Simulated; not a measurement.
Isoelectronic series with 16 electrons, all held in the configuration [Ne] 3s2 3p4, which need not be the ground one along the series. Method: scalar-relativistic Kohn-Sham, r2SCAN, spin-polarised, spherical densities, finite nucleus; open shells are filled with parallel spins first (spin-orbit coupling, left out, can overturn this in heavy ions); meta-GGA in the generalised Kohn-Sham scheme; Fermi nuclear charge, rms radius of each element as measured or else 0.836 A^(1/3) + 0.57 fm; computed with a radial shooting solver on a logarithmic mesh with Libxc functionals. Total energies (hartree) and mean radii <r> (bohr):

ion    E (hartree)  3p down   3p up  3s down   3s up
Lu55+  -11398.6832   0.1930  0.1927   0.1968  0.1965
Au63+  -14482.1254   0.1693  0.1692   0.1712  0.1710
Fr71+  -18043.8814   0.1504  0.1503   0.1504  0.1502
Am79+  -22148.8841   0.1348  0.1347   0.1328  0.1327
Lr87+  -26888.7172   0.1217  0.1217   0.1175  0.1175
Rg95+  -32391.9530   0.1106  0.1105   0.1041  0.1041

Cost: 6 timed runs behind this took 0.13 to 0.14 s of wall time each (median 0.13 s), on one thread (processor not recorded).
